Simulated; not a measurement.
Z-matrix (Å, degrees):
```
C
C 1 1.485
H 1 1.096 2 106.4
H 1 1.089 2 110.9 3 117.7
H 1 1.092 2 112.3 3 -118.4
F 2 1.333 1 110.5 3 71.3
Al 2 1.996 1 128.7 3 -100.7
Cl 2 2.093 1 105.2 3 -176.2
H 7 1.579 2 117.1 1 167.7
H 7 1.583 2 114.4 1 5.3
```

Charge 0, multiplicity 1. The bonds changed during the relaxation, so this is another structure than the one it started from.

(1) List the PBE/def2-TZVPP orbital energies in eV. (Best estimate.)

## Answers

(1) The calculation gave: Occupied: -2739.39, -1506.35, -661.21, -272.65, -269.61, -249.93, -190.62, -190.50, -190.43, -106.63, -68.71, -68.56, -68.49, -31.59, -21.06, -19.26, -15.71, -12.99, -12.40, -12.31, -10.55, -10.44, -9.88, -8.86, -8.27, -8.18, -6.97, -6.69. Lowest empty: -2.55, -0.98, 0.28, 0.63, 0.66, 1.05, 2.00, 2.27.
